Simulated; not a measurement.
Cost and result for the atomization energy of `C1CC[C@H]2CCCC[C@@H]2C1` (28 atoms, 29 bonds).

| atom | x (Å) | y (Å) | z (Å) |
| --- | --- | --- | --- |
| C1 | 1.2243 | 0.1994 | 2.3260 |
| C2 | 0.1903 | 1.3151 | 2.2767 |
| C3 | -0.0958 | 1.7361 | 0.8431 |
| C4 | -0.5212 | 0.5593 | -0.0238 |
| C5 | -0.8037 | 0.9783 | -1.4598 |
| C6 | -1.2243 | -0.1994 | -2.3260 |
| C7 | -0.1904 | -1.3151 | -2.2767 |
| C8 | 0.0958 | -1.7361 | -0.8431 |
| C9 | 0.5212 | -0.5593 | 0.0238 |
| C10 | 0.8037 | -0.9783 | 1.4598 |
| H11 | 1.3861 | -0.1257 | 3.3582 |
| H12 | 2.1868 | 0.5847 | 1.9664 |
| H13 | -0.7400 | 0.9643 | 2.7410 |
| H14 | 0.5269 | 2.1736 | 2.8657 |
| H15 | 0.8072 | 2.1856 | 0.4085 |
| H16 | -0.8688 | 2.5118 | 0.8192 |
| H17 | -1.4533 | 0.1493 | 0.3976 |
| H18 | -1.5734 | 1.7575 | -1.4733 |
| H19 | 0.1041 | 1.4328 | -1.8792 |
| H20 | -1.3861 | 0.1257 | -3.3582 |
| H21 | -2.1868 | -0.5847 | -1.9663 |
| H22 | -0.5269 | -2.1737 | -2.8657 |
| H23 | 0.7399 | -0.9643 | -2.7411 |
| H24 | -0.8072 | -2.1856 | -0.4085 |
| H25 | 0.8688 | -2.5118 | -0.8192 |
| H26 | 1.4534 | -0.1493 | -0.3976 |
| H27 | 1.5735 | -1.7575 | 1.4733 |
| H28 | -0.1040 | -1.4329 | 1.8792 |

Charge 0, multiplicity 1. Geometry: relaxed with PBE0-D4/def2-TZVP. Program: an electronic-structure code. All runs use 4 threads of an AMD EPYC 7R13 on a shared host and a share of an NVIDIA H100 80 GB. Times are those of one run each, without the atoms' runs, and a repeat can differ threefold. Electronic energies, without spin–orbit coupling; frozen cores. CCSD(T)/CBS adds CCSD(T) − MP2 in def2-TZVPP to the MP2 limit, and its time is that of the two runs behind it. T1 = 0.009. B3LYP takes the VWN-RPA correlation (the form of Gaussian; ORCA's B3LYP/G). HSE06 is the plane-wave form, built on full-range PBE exchange.

CCSD(T)/CBS is a level of theory with its own doubt, some kJ/mol a heavy atom from the limit and from the frozen cores, so smaller differences don't rank the functionals.

```csv
level,functions,wall time,atomization (kcal/mol),difference from CCSD(T)/CBS,per bond
HSE06-D4/def2-TZVPP,562,3.1 s,2854.3,34.8,1.2
CCSD(T)/def2-SVP,230,4.3 s,2729.7,-89.8,-3.1
B3LYP-D4/def2-TZVPP (with forces),562,4.5 s,2818.7,-0.8,0.0
PBE-D4/def2-TZVPP (with forces),562,4.9 s,2880.5,61.0,2.1
revPBE-D4/def2-TZVPP,562,5.5 s,2822.4,2.9,0.1
LDA (SPW92)/def2-TZVPP,562,6.5 s,3211.7,392.2,13.5
BLYP-D4/def2-TZVPP,562,6.5 s,2799.4,-20.1,-0.7
PBE-QIDH/def2-TZVPP,562,7 s,2832.1,12.6,0.4
PBE0-D4/def2-TZVPP,562,8.5 s,2853.0,33.5,1.2
ωB97M-V/def2-TZVPP (with forces),562,8.5 s,2829.7,10.2,0.4
MP2/def2-QZVPP,1110,24 s,2832.9,13.4,0.5
CCSD(T)/def2-TZVPP,562,2.2 min,2762.5,-57.0,-2.0
CCSD(T)/CBS(def2),–,2.6 min,2819.5,0.0,0.0
```

From r2SCAN to r2SCAN0 (25 % exact exchange), in def2-TZVPP and without D4, the atomization energy moves by −21.1 kcal/mol: exact exchange takes away binding that semilocal exchange gives to molecules. Leaving LDA and LC-ωPBE aside and taking each functional with its dispersion term where it has one, the values, not all of them listed here, spread over 119.7 kcal/mol, from BHLYP-D4 to PBE-D4. LDA lies +349.6 kcal/mol from PBE without D4, its usual overbinding. The D4 term adds +28.9 kcal/mol with B3LYP and +15.7 kcal/mol with PBE0; it sums over pairs of atoms, weighted by their polarisabilities, and B3LYP, whose exchange is more repulsive, gets the larger term.
